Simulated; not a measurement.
Input for In(F)3(HOMe) (CH4F3InO), SMILES CO.[F][In]([F])[F] (of its parts, which are bonded in the computed structure), neutral, multiplicity 1, PBE-D3(BJ)/def2-SVP.

Input:
```yaml
crystal:
  periodic: [false, false, false]
  atoms:
    - {symbol: In, position_ang: [0.15928153, -0.04240877, 0.45217603]}
    - {symbol: F, position_ang: [0.30804212, 1.92778709, 0.37659257]}
    - {symbol: F, position_ang: [1.69849590, -1.13891245, 0.93167945]}
    - {symbol: F, position_ang: [-1.66317398, -0.76091993, 0.57186532]}
    - {symbol: C, position_ang: [-1.13850578, -0.16213285, -2.50287176]}
    - {symbol: O, position_ang: [0.02024927, 0.30246901, -1.78435449]}
    - {symbol: H, position_ang: [-2.06198736, 0.04877680, -1.94412863]}
    - {symbol: H, position_ang: [-1.02897404, -1.24804255, -2.61334047]}
    - {symbol: H, position_ang: [-1.16453028, 0.30231676, -3.49924157]}
    - {symbol: H, position_ang: [0.02946088, 1.27643101, -1.72908412]}
basis:
  gaussian:
    orbitals: def2-SVP
hamiltonian:
  xc: pbe
  dispersion: d3bj
relax: {f_tol: 0.002, max_steps: 200}
```

Program output:

```
WARN dft: RAYON_NUM_THREADS=1 ignored (pool sized by the plan → 1); use --threads N
Functional definition: PBE
integrals: 0.06 GiB planned
1293 factors; their error is unknown
mean field: 0.32 GiB planned
mean field evaluation 1: about -16444.3221 eV, gradient 7.9e1 eV
mean field evaluation 2: about -16394.2913 eV, gradient 1.9e2 eV
mean field evaluation 4: about -16455.5277 eV, gradient 1.2e1 eV
mean field evaluation 8: about -16455.7604 eV, gradient 1.3e-1 eV
mean field evaluation 16: about -16455.7078 eV, gradient 4.4e-4 eV
mean field -16455.70777399 eV, -604.7361066147 hartree, gradient 5.1e-5 eV, S^2 0.000000; 0 other end points of the search recorded, 0 dependent functions left out
the calculation of the forces begins
reference -16455.70783061 eV, -604.7361086954 hartree; 33, 33 occupied and 83, 83 virtual orbitals, 1293 factors
relax step   1: F+E_penalty+E_count = -16455.87527573 eV  Δ(F+E_penalty+E_count) = +0.000e0 eV  max|allowed force component| = 4.115e-1 eV/Å  Δτ_max = 0.0000 Å  (29 SCF iters, accepted)
these checks for a lower state are left out or cut short: starts, cluster_reference, orbital_swaps, neighbouring_geometries, increment
integrals: 0.06 GiB planned
1293 factors; their error is unknown
mean field: 0.32 GiB planned
mean field -16455.72581407 eV, -604.7367695756 hartree, gradient 2.0e-5 eV, S^2 0.000000; 0 other end points of the search recorded, 0 dependent functions left out
the calculation of the forces begins
reference -16455.72587070 eV, -604.7367716568 hartree; 33, 33 occupied and 83, 83 virtual orbitals, 1293 factors
relax step   2: F+E_penalty+E_count = -16455.89281730 eV  Δ(F+E_penalty+E_count) = -1.754e-2 eV  max|allowed force component| = 1.379e-1 eV/Å  Δτ_max = 0.0274 Å  (32 SCF iters, accepted)
these checks for a lower state are left out or cut short: starts, cluster_reference, orbital_swaps, neighbouring_geometries, increment
integrals: 0.06 GiB planned
1293 factors; their error is unknown
mean field: 0.32 GiB planned
mean field evaluation 32: about -16455.7296 eV, gradient 2.2e-5 eV
mean field -16455.72960208 eV, -604.7369087824 hartree, gradient 2.2e-5 eV, S^2 0.000000; 0 other end points of the search recorded, 0 dependent functions left out
the calculation of the forces begins
reference -16455.72965859 eV, -604.7369108590 hartree; 33, 33 occupied and 83, 83 virtual orbitals, 1293 factors
relax step   3: F+E_penalty+E_count = -16455.89699218 eV  Δ(F+E_penalty+E_count) = -4.175e-3 eV  max|allowed force component| = 5.159e-2 eV/Å  Δτ_max = 0.0559 Å  (31 SCF iters, accepted)
these checks for a lower state are left out or cut short: starts, cluster_reference, orbital_swaps, neighbouring_geometries, increment
integrals: 0.06 GiB planned
1293 factors; their error is unknown
mean field: 0.32 GiB planned
mean field -16455.73201289 eV, -604.7369973778 hartree, gradient 2.5e-5 eV, S^2 0.000000; 0 other end points of the search recorded, 0 dependent functions left out
the calculation of the forces begins
reference -16455.73206951 eV, -604.7369994588 hartree; 33, 33 occupied and 83, 83 virtual orbitals, 1293 factors
relax step   4: F+E_penalty+E_count = -16455.89926177 eV  Δ(F+E_penalty+E_count) = -2.270e-3 eV  max|allowed force component| = 1.479e-1 eV/Å  Δτ_max = 0.0649 Å  (30 SCF iters, accepted)
these checks for a lower state are left out or cut short: starts, cluster_reference, orbital_swaps, neighbouring_geometries, increment
integrals: 0.06 GiB planned
1293 factors; their error is unknown
mean field: 0.32 GiB planned
mean field -16455.73440581 eV, -604.7370853161 hartree, gradient 2.3e-5 eV, S^2 0.000000; 0 other end points of the search recorded, 0 dependent functions left out
the calculation of the forces begins
reference -16455.73446223 eV, -604.7370873895 hartree; 33, 33 occupied and 83, 83 virtual orbitals, 1293 factors
relax step   5: F+E_penalty+E_count = -16455.90208523 eV  Δ(F+E_penalty+E_count) = -2.823e-3 eV  max|allowed force component| = 1.118e-1 eV/Å  Δτ_max = 0.0584 Å  (31 SCF iters, accepted)
these checks for a lower state are left out or cut short: starts, cluster_reference, orbital_swaps, neighbouring_geometries, increment
integrals: 0.06 GiB planned
1293 factors; their error is unknown
mean field: 0.32 GiB planned
mean field -16455.73627736 eV, -604.7371540943 hartree, gradient 1.8e-5 eV, S^2 0.000000; 0 other end points of the search recorded, 0 dependent functions left out
the calculation of the forces begins
reference -16455.73633383 eV, -604.7371561695 hartree; 33, 33 occupied and 83, 83 virtual orbitals, 1293 factors
relax step   6: F+E_penalty+E_count = -16455.90395996 eV  Δ(F+E_penalty+E_count) = -1.875e-3 eV  max|allowed force component| = 4.860e-2 eV/Å  Δτ_max = 0.0229 Å  (30 SCF iters, accepted)
these checks for a lower state are left out or cut short: starts, cluster_reference, orbital_swaps, neighbouring_geometries, increment
integrals: 0.06 GiB planned
1293 factors; their error is unknown
mean field: 0.32 GiB planned
mean field -16455.73683881 eV, -604.7371747272 hartree, gradient 2.0e-5 eV, S^2 0.000000; 0 other end points of the search recorded, 0 dependent functions left out
the calculation of the forces begins
reference -16455.73689526 eV, -604.7371768018 hartree; 33, 33 occupied and 83, 83 virtual orbitals, 1293 factors
relax step   7: F+E_penalty+E_count = -16455.90442743 eV  Δ(F+E_penalty+E_count) = -4.675e-4 eV  max|allowed force component| = 1.933e-2 eV/Å  Δτ_max = 0.0267 Å  (29 SCF iters, accepted)
these checks for a lower state are left out or cut short: starts, cluster_reference, orbital_swaps, neighbouring_geometries, increment
integrals: 0.06 GiB planned
1293 factors; their error is unknown
mean field: 0.32 GiB planned
mean field evaluation 64: about -16455.7370 eV, gradient 4.2e-5 eV
mean field -16455.73700025 eV, -604.7371806600 hartree, gradient 1.9e-5 eV, S^2 0.000000; 0 other end points of the search recorded, 0 dependent functions left out
the calculation of the forces begins
reference -16455.73705669 eV, -604.7371827342 hartree; 33, 33 occupied and 83, 83 virtual orbitals, 1293 factors
relax step   8: F+E_penalty+E_count = -16455.90454026 eV  Δ(F+E_penalty+E_count) = -1.128e-4 eV  max|allowed force component| = 2.119e-2 eV/Å  Δτ_max = 0.0171 Å  (31 SCF iters, accepted)
these checks for a lower state are left out or cut short: starts, cluster_reference, orbital_swaps, neighbouring_geometries, increment
integrals: 0.06 GiB planned
1293 factors; their error is unknown
mean field: 0.32 GiB planned
mean field -16455.73703538 eV, -604.7371819510 hartree, gradient 1.9e-5 eV, S^2 0.000000; 0 other end points of the search recorded, 0 dependent functions left out
the calculation of the forces begins
reference -16455.73709181 eV, -604.7371840249 hartree; 33, 33 occupied and 83, 83 virtual orbitals, 1293 factors
relax step   9: F+E_penalty+E_count = -16455.90459290 eV  Δ(F+E_penalty+E_count) = -5.264e-5 eV  max|allowed force component| = 1.975e-2 eV/Å  Δτ_max = 0.0133 Å  (31 SCF iters, accepted)
these checks for a lower state are left out or cut short: starts, cluster_reference, orbital_swaps, neighbouring_geometries, increment
integrals: 0.06 GiB planned
1293 factors; their error is unknown
mean field: 0.32 GiB planned
mean field -16455.73707606 eV, -604.7371834459 hartree, gradient 1.9e-5 eV, S^2 0.000000; 0 other end points of the search recorded, 0 dependent functions left out
the calculation of the forces begins
reference -16455.73713249 eV, -604.7371855196 hartree; 33, 33 occupied and 83, 83 virtual orbitals, 1293 factors
relax step  10: F+E_penalty+E_count = -16455.90463039 eV  Δ(F+E_penalty+E_count) = -3.749e-5 eV  max|allowed force component| = 1.248e-2 eV/Å  Δτ_max = 0.0121 Å  (31 SCF iters, accepted)
these checks for a lower state are left out or cut short: starts, cluster_reference, orbital_swaps, neighbouring_geometries, increment
integrals: 0.06 GiB planned
1293 factors; their error is unknown
mean field: 0.33 GiB planned
mean field -16455.73708132 eV, -604.7371836391 hartree, gradient 1.8e-5 eV, S^2 0.000000; 0 other end points of the search recorded, 0 dependent functions left out
the calculation of the forces begins
reference -16455.73713774 eV, -604.7371857128 hartree; 33, 33 occupied and 83, 83 virtual orbitals, 1293 factors
relax step  11: F+E_penalty+E_count = -16455.90465603 eV  Δ(F+E_penalty+E_count) = -2.563e-5 eV  max|allowed force component| = 4.834e-3 eV/Å  Δτ_max = 0.0106 Å  (31 SCF iters, accepted)
these checks for a lower state are left out or cut short: starts, cluster_reference, orbital_swaps, neighbouring_geometries, increment
integrals: 0.06 GiB planned
1293 factors; their error is unknown
mean field: 0.32 GiB planned
mean field -16455.73706734 eV, -604.7371831255 hartree, gradient 1.2e-5 eV, S^2 0.000000; 0 other end points of the search recorded, 0 dependent functions left out
the calculation of the forces begins
reference -16455.73712376 eV, -604.7371851991 hartree; 33, 33 occupied and 83, 83 virtual orbitals, 1293 factors
relax step  12: F+E_penalty+E_count = -16455.90465949 eV  Δ(F+E_penalty+E_count) = -3.462e-6 eV  max|allowed force component| = 2.825e-3 eV/Å  Δτ_max = 0.0048 Å  (25 SCF iters, accepted)
these checks for a lower state are left out or cut short: starts, cluster_reference, orbital_swaps, neighbouring_geometries, increment
integrals: 0.06 GiB planned
1293 factors; their error is unknown
mean field: 0.32 GiB planned
mean field evaluation 96: about -16455.7371 eV, gradient 8.0e-2 eV
mean field -16455.73709565 eV, -604.7371841659 hartree, gradient 1.1e-5 eV, S^2 0.000000; 0 other end points of the search recorded, 0 dependent functions left out
the calculation of the forces begins
reference -16455.73715208 eV, -604.7371862396 hartree; 33, 33 occupied and 83, 83 virtual orbitals, 1293 factors
relax step  13: F+E_penalty+E_count = -16455.90466276 eV  Δ(F+E_penalty+E_count) = -3.273e-6 eV  max|allowed force component| = 1.776e-3 eV/Å  Δτ_max = 0.0022 Å  (24 SCF iters, accepted)
integrals: 0.06 GiB planned
1293 factors; their error is unknown
mean field: 0.32 GiB planned
mean field -16455.73709565 eV, -604.7371841659 hartree, gradient 1.2e-5 eV, S^2 0.000000; 1 other end points of the search recorded, 0 dependent functions left out
the calculation of the forces begins
reference -16455.73715208 eV, -604.7371862396 hartree; 33, 33 occupied and 83, 83 virtual orbitals, 1293 factors
Total energy: -16455.90471919 eV, -604.7433442174 hartree
Atom 0 at     0.152852    -0.069086     0.448484 Å, force    -0.000493     0.000316    -0.000316 eV/Å
Atom 1 at     0.284690     1.912800     0.150846 Å, force     0.000323    -0.000347     0.000181 eV/Å
Atom 2 at     1.703416    -1.088185     1.083107 Å, force    -0.000184     0.000285    -0.000206 eV/Å
Atom 3 at    -1.704370    -0.722938     0.611810 Å, force    -0.000009    -0.000074     0.000204 eV/Å
Atom 4 at    -1.136040    -0.151445    -2.508739 Å, force     0.000921    -0.001432     0.000706 eV/Å
Atom 5 at     0.079746     0.224807    -1.824424 Å, force    -0.000552     0.001776    -0.001140 eV/Å
Atom 6 at    -2.015252    -0.085661    -1.836058 Å, force    -0.000253    -0.000105     0.000359 eV/Å
Atom 7 at    -1.010857    -1.200716    -2.833661 Å, force    -0.000571     0.000216    -0.000170 eV/Å
Atom 8 at    -1.274280     0.486852    -3.403552 Å, force     0.000428     0.000217    -0.000309 eV/Å
Atom 9 at     0.078453     1.198936    -1.628520 Å, force     0.000391    -0.000852     0.000692 eV/Å
Dipole moment:    -0.255555     0.069480    -0.687478 e Å
```

The run converged.
